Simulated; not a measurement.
Reactions of `[NH2][Al]([F])[O][SiH3]`.

Calculated with an electronic-structure code (gas phase, PBE0-D4/def2-TZVP geometries, no zero-point term in ΔE). CBS: MP2 limit from def2 TZ/QZ plus the TZ coupled-cluster correction, frozen cores. def2 core potentials past Kr. For Te outer-core shells are correlated without core-valence functions, which leaves a few kJ/mol of doubt a bond. One conformer a species, not always the lowest.

```tsv
reaction	CCSD/CBS(def2) (kJ/mol)
`[NH2][Al]([F])[O][SiH3]` + H₂Te → `[NH2][Al]([F])[TeH]` + silanol	47
`[NH2][Al]([F])[O][SiH3]` + `C=C(F)S` → `C=C(F)S[SiH3]` + `[NH2][Al]([OH])[F]`	57
`[NH2][Al]([F])[O][SiH3]` + `ClC1C=C1` → `[SiH3]C1(Cl)C=C1` + `[NH2][Al]([OH])[F]`	121
`[NH2][Al]([F])[O][SiH3]` + `N[SiH2]O[SiH3]` → `[SiH3]N[SiH2]O[SiH3]` + `[NH2][Al]([OH])[F]`	59
`[NH2][Al]([F])[O][SiH3]` + `OC([SiH3])S` → `[SiH3]OC([SiH3])S` + `[NH2][Al]([OH])[F]`	14
`[NH2][Al]([F])[O][SiH3]` + `C[SiH](O)F` → `O[SiH](F)C[SiH3]` + `[NH2][Al]([OH])[F]`	114
```

(1) Give the CCSD(T)/CBS values in the same order. (Estimate.)

Largest T1 diagnostic: 0.013, for `C=C(F)S[SiH3]`.

Answers

(1) Computed: 43, 52, 115, 56, 11, 110 kJ/mol.

Wall-clock times of runs on species here: PBE0-D4/def2-TZVP vibrational analysis (10 runs), 1.5 s to 3.2 min each. They ran on 2 to 4 threads of Arm Neoverse V1 or Arm Neoverse V2 (where recorded). Some shared hosts; development build.
